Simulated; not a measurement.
Results of a calculation; reference values are marked as such.
Cf2+, 96 electrons, occupied as [Rn] 5f6.5 6d1 7p2.5 (fractional occupations, a model configuration).

Code: a radial shooting solver on a logarithmic mesh with Libxc functionals. Model: Dirac Kohn-Sham, PBE, spin-unpolarised, spherical densities, finite nucleus; open shells fill j = l - 1/2 first; Fermi nuclear charge, rms radius 5.84 fm (estimated from 0.836 A^(1/3) + 0.57 fm).

Energy parts (hartree):
| part | energy |
|---|---|
| total | -33073.2691 |
| kinetic | 41982.0317 |
| electron-nucleus | -86606.0544 |
| Hartree | 12088.1662 |
| exchange-correlation | -537.4126 |

Orbitals (lengths in bohr, moments of r in powers of bohr; r(90%) holds 90 % of the orbital's charge):
| orbital | occ. | eigenvalue (hartree) | <r^2> | r(90%) | <r> | <r^4> |
|---|---|---|---|---|---|---|
| 1s1/2 | 2 | -4966.540 | 0.0002182 | 0.0231 | 0.01240 | 1.392e-07 |
| 2s1/2 | 2 | -951.7793 | 0.003177 | 0.0814 | 0.05117 | 0.00001824 |
| 2p1/2 | 2 | -921.1500 | 0.002152 | 0.0700 | 0.04100 | 0.00001018 |
| 2p3/2 | 4 | -727.6465 | 0.003309 | 0.0848 | 0.05209 | 0.00002157 |
| 3s1/2 | 2 | -246.1725 | 0.02061 | 0.198 | 0.1336 | 0.0006475 |
| 3p1/2 | 2 | -231.8883 | 0.01836 | 0.190 | 0.1250 | 0.0005409 |
| 3p3/2 | 4 | -186.5697 | 0.02440 | 0.217 | 0.1448 | 0.0009325 |
| 3d3/2 | 4 | -163.9578 | 0.01816 | 0.193 | 0.1244 | 0.0005802 |
| 3d5/2 | 6 | -155.1170 | 0.01975 | 0.201 | 0.1301 | 0.0006750 |
| 4s1/2 | 2 | -66.07304 | 0.09427 | 0.414 | 0.2887 | 0.01272 |
| 4p1/2 | 2 | -59.44879 | 0.09316 | 0.414 | 0.2858 | 0.01271 |
| 4p3/2 | 4 | -47.25770 | 0.1192 | 0.467 | 0.3239 | 0.02064 |
| 4d3/2 | 4 | -36.74657 | 0.1166 | 0.471 | 0.3182 | 0.02085 |
| 4d5/2 | 6 | -34.55816 | 0.1246 | 0.486 | 0.3292 | 0.02372 |
| 4f5/2 | 6 | -20.71577 | 0.1141 | 0.482 | 0.3131 | 0.02270 |
| 4f7/2 | 8 | -20.11579 | 0.1178 | 0.489 | 0.3184 | 0.02413 |
| 5s1/2 | 2 | -16.19798 | 0.3885 | 0.831 | 0.5894 | 0.2106 |
| 5p1/2 | 2 | -13.48935 | 0.4150 | 0.863 | 0.6078 | 0.2442 |
| 5p3/2 | 4 | -10.37596 | 0.5295 | 0.975 | 0.6870 | 0.3979 |
| 5d3/2 | 4 | -6.38356 | 0.6405 | 1.09 | 0.7515 | 0.6106 |
| 5d5/2 | 6 | -5.91441 | 0.6863 | 1.13 | 0.7780 | 0.7020 |
| 5f5/2 | 6 | -1.52492 | 1.270 | 1.60 | 1.036 | 2.940 |
| 5f7/2 | 0.5 | -1.45250 | 1.328 | 1.64 | 1.059 | 3.231 |
| 6s1/2 | 2 | -3.30671 | 1.759 | 1.77 | 1.256 | 4.365 |
| 6p1/2 | 2 | -2.45112 | 2.109 | 1.96 | 1.373 | 6.424 |
| 6p3/2 | 4 | -1.87341 | 2.805 | 2.26 | 1.583 | 11.42 |
| 6d3/2 | 1 | -0.87351 | 5.038 | 3.11 | 2.105 | 39.86 |
| 6d5/2 | 0 | -0.82118 | 5.489 | 3.25 | 2.197 | 47.25 |
| 7p1/2 | 2 | -0.59802 | 12.41 | 4.74 | 3.342 | 218.7 |
| 7p3/2 | 0.5 | -0.50896 | 15.78 | 5.33 | 3.771 | 350.3 |

The highest occupied level is 7p3/2 at -13.850 eV. The configuration is held as typed, so some empty levels lie below it. The electron density at the nucleus is 1.028e+07 e/bohr^3.

Run time: the calculation behind this took 0.21 s of wall time on one thread (processor not recorded).
